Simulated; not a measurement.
Reaction (ligand exchange at the Si–O bond): `C[SiH](S)O[SiH3]` + CH₃SH → `CS[SiH](C)S` + silanol

Gas-phase electronic energies from the program, PBE0-D4/def2-TZVP geometries. CCSD(T)/CBS adds triple-zeta CCSD(T) − MP2 to the extrapolated MP2 energy (def2 sets, frozen cores). This one scheme is used for every species. DFT in def2-TZVPP. B3LYP here is the variant with VWN-RPA as its local correlation; programs differ in this. Each species was taken in one conformer, which may not be the lowest.

Question: Is it downhill or uphill in electronic energy at CCSD(T)/CBS, and by how much? (Best estimate.)

Answer: The calculation gave: Uphill: ΔE = +0.57 eV.

Question: What do these levels give: PBE-D4, r2SCAN-D4, PBE0-D4, ωB97X-V, PBE, PBE0, B3LYP, MP2/def2-TZVPP, SCS-MP2/def2-TZVPP, CCSD/def2-TZVPP, CCSD(T)/def2-TZVPP, HF/def2-QZVPP? (Best estimate.)

Answer: The calculation gave: PBE-D4 0.41, r2SCAN-D4 0.54, PBE0-D4 0.47, ωB97X-V 0.59, PBE 0.43, PBE0 0.49, B3LYP 0.63, MP2/def2-TZVPP 0.54, SCS-MP2/def2-TZVPP 0.62, CCSD/def2-TZVPP 0.65, CCSD(T)/def2-TZVPP 0.60, HF/def2-QZVPP 0.84 eV.

Largest T1 diagnostic among the species: 0.011.

From PBE to PBE0 (25 % exact exchange), in def2-TZVPP and without D4, ΔE moves by +0.05 eV. In def2-TZVPP, CCSD(T) changes the Hartree–Fock value by −0.22 eV (the triples alone add −0.05 eV) and MP2 changes it by −0.28 eV.

Wall times of runs on species here (6 to 13 atoms): PBE-D4/def2-TZVPP single point (4 runs), 0.4 to 4.2 s each; CCSD(T)/def2-TZVPP single point (4 runs), 1.4 s to 6.6 min each. They ran on 2 to 4 threads of Arm Neoverse V1 or Intel Xeon 6975P-C (where recorded). Some hosts were shared with other jobs. The program was a development build.
